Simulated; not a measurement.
Results of a calculation; reference values are marked as such.
Charge is removed step by step from the 7s1/2 level of Pa, starting from [Rn] 5f2 6d1 7s2. Code: a radial shooting solver on a logarithmic mesh with Libxc functionals. Model: Dirac Kohn-Sham, PBE, spin-unpolarised, spherical densities, point nucleus; open shells fill j = l - 1/2 first.

\begin{tabular}{lrrr}
removed (e) & E - E(0) (eV) & eigenvalue (eV) & E minus straight line (eV) \\ \hline
0 & 0.000 & -4.104 & 0.000 \\
0.25 & 1.173 & -5.284 & -0.460 \\
0.5 & 2.646 & -6.505 & -0.619 \\
0.75 & 4.428 & -7.763 & -0.469 \\
1 & 6.530 & -9.053 & 0.000 \\
\end{tabular}

Removing the whole electron costs 6.530 eV by Delta-SCF, against 4.104 eV from minus the eigenvalue at the starting occupation. Slater's transition state (half an electron removed) gives 6.505 eV. Integrating minus the eigenvalue over the occupation (Janak's theorem) gives 6.530 eV. The mean slope of the eigenvalue, de/dn, is 4.95 eV per electron.

Run times: 5 timed runs behind this took 0.25 to 0.26 s of wall time each (median 0.26 s), on one thread (processor not recorded).
